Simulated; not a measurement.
Charge is removed step by step from the 6p (averaged over the sub-levels emptied) level of neutral protactinium, starting from [Rn] 5f2 6d1 7s2. Calculated with a radial shooting solver on a logarithmic mesh with Libxc functionals: Dirac Kohn-Sham, PBE, spin-unpolarised, spherical densities, finite nucleus; open shells are shared between the two j in proportion to 2j + 1; Fermi nuclear charge, rms radius 5.6995 fm.

| removed (e) | E - E(0) (eV) | eigenvalue (eV) | E minus straight line (eV) |
|---|---|---|---|
| 0 | 0.000 | -23.074 | 0.000 |
| 0.25 | 6.022 | -25.127 | -0.821 |
| 0.5 | 12.574 | -27.305 | -1.112 |
| 0.75 | 19.683 | -29.583 | -0.846 |
| 1 | 27.373 | -31.945 | 0.000 |

Removing the whole electron costs 27.373 eV by Delta-SCF, against 23.074 eV from minus the eigenvalue at the starting occupation. Slater's transition state (half an electron removed) gives 27.305 eV. Integrating minus the eigenvalue over the occupation (Janak's theorem) gives 27.373 eV. The mean slope of the eigenvalue, de/dn, is 8.87 eV per electron.

Cost: 5 timed runs behind this took 0.28 to 0.29 s of wall time each (median 0.28 s), on one thread (processor not recorded).
